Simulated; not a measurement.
Results of a calculation; reference values are marked as such.
Q: Coherent X-ray form factor from a spherical all-electron density. Level of theory: Dirac Kohn-Sham, HCTH/407, spin-unpolarised, spherical densities, point nucleus (a radial shooting solver on a logarithmic mesh with Libxc functionals).

| sin(theta)/lambda (1/angstrom) | f0 (electrons) |
|---|---|
| 0.05 | 97.213 |
| 0.1 | 94.957 |
| 0.15 | 91.522 |
| 0.2 | 87.294 |
| 0.25 | 82.670 |
| 0.3 | 77.982 |
| 0.4 | 69.253 |
| 0.5 | 61.919 |
| 0.6 | 55.931 |
| 0.8 | 46.836 |
| 1 | 40.188 |
| 1.25 | 33.905 |
| 1.5 | 28.886 |
| 2 | 21.176 |

The species is in the configuration that NIST lists as its ground one. Which atom or ion scatters so?

A: The nobelium ion No4+, [Rn] 5f12. Extrapolating in s^2 from the first two rows gives f0(0) = 98.0, near the electron count 98; among species with that count, the fall with angle is slower the higher Z, and the table is that of Z = 102; from so few rows the species is fixed only to a neighbour or two.

The calculation behind this took 0.31 s of wall time on one thread (processor not recorded).
